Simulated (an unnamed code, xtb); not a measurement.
## Ranking isomers of C2H9NSSi3

3 gas-phase structures of C2H9NSSi3, from a drawn sample of its isomers (lower ones may exist). Each was relaxed with GFN2-xTB; where two conformers were screened, the lower at r2SCAN-D4/def2-SVP is listed:

A. `N#CC[Si]([SiH3])([SiH3])S`, a singlet
B. `[SiH3][Si@@H]1CC(=S)N[SiH2]1`, a singlet
C. `[SiH3]C(=C=S)N([SiH3])[SiH3]`, a singlet

Task: Which do you expect lowest at r2SCAN-D4/def2-SVP, and how would the others follow?

Result: Calculated order at r2SCAN-D4/def2-SVP: B (0.000), A (0.510), C (1.728) eV.

Energies above the lowest of each column, in eV; the last columns are at PBE-D3(BJ)/def2-SVP geometries:

```
structure  GFN2-xTB  HF/STO-3G  r2SCAN-D4/def2-SVP  PBE-D3(BJ)/def2-SVP  CCSD(T)/def2-SVP + ΔMP2/def2-TZVPP
        B     0.102      0.061               0.000                0.000                               0.000
        A     1.215      0.000               0.510                0.476                               0.100
        C     0.000      2.345               1.728                1.825                               1.292
```

CCSD(T)/def2-SVP + ΔMP2/def2-TZVPP puts B lowest; GFN2-xTB picks C, HF/STO-3G picks A. Flexible structures stand in one conformer each, not always the lowest. ΔMP2 is the change of the MP2 energy from the smaller to the larger basis.

Programs: unnamed code, xtb 6.7.1.

Wall time of the runs with 16 atoms in the input: unnamed code (15 runs), 0.3 to 71 s each. They ran on 4 threads of Arm Neoverse V1. The times give a sense of scale. The hosts were shared, so the times are rough. The unnamed code was a development build.
